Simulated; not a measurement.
Geometry (Å), basis def2-TZVPD:
```xyz
3

Sn    -0.02040    -0.03270     1.26127
I      1.12140    -1.94937    -0.62789
I     -1.10215     1.98021    -0.56199
```

Output of a run of the program:

```
WARN dft: RAYON_NUM_THREADS=1 ignored (pool sized by the plan → 1); use --threads N
Functional definition: wB97X
integrals: 0.15 GiB planned
1335 factors; their error is unknown
integrals: 0.18 GiB planned
345 factors; integrals over basis functions are off by at most 8.4e-5 eV
mean field: 1.86 GiB planned
mean field evaluation 1: about -22041.1963 eV, gradient 1.1e1 eV
mean field evaluation 2: about -22041.4980 eV, gradient 1.1e1 eV
mean field evaluation 4: about -22041.8505 eV, gradient 4.9e-1 eV
mean field evaluation 8: about -22042.2066 eV, gradient 4.1e-1 eV
mean field evaluation 16: about -22042.2070 eV, gradient 1.5e-3 eV
mean field -22042.20704437 eV, -810.0361681361 hartree, gradient 8.1e-5 eV, S^2 0.753505; 1 other end points of the search recorded, 0 dependent functions left out
reference -22042.20700407 eV, -810.0361666550 hartree; 37, 36 occupied and 137, 138 virtual orbitals, 1335 factors
Total energy: -22042.20700407 eV, -810.0361666550 hartree
```

Q: Write an input that produces this run.

A: This is not unique; one that fits is 
Input:
```yaml
crystal:
  periodic: [false, false, false]
  atoms:
    - {symbol: Sn, position_ang: [-0.02039849, -0.03269684, 1.26127392]}
    - {symbol: I, position_ang: [1.12139866, -1.94936602, -0.62789437]}
    - {symbol: I, position_ang: [-1.10215480, 1.98021209, -0.56198669]}
basis:
  gaussian:
    orbitals: def2-TZVPD
hamiltonian:
  xc: {name: wB97X}
total_charge: -1
magnetization: {spin_polarized: true, initial_magnetization: 1}
```
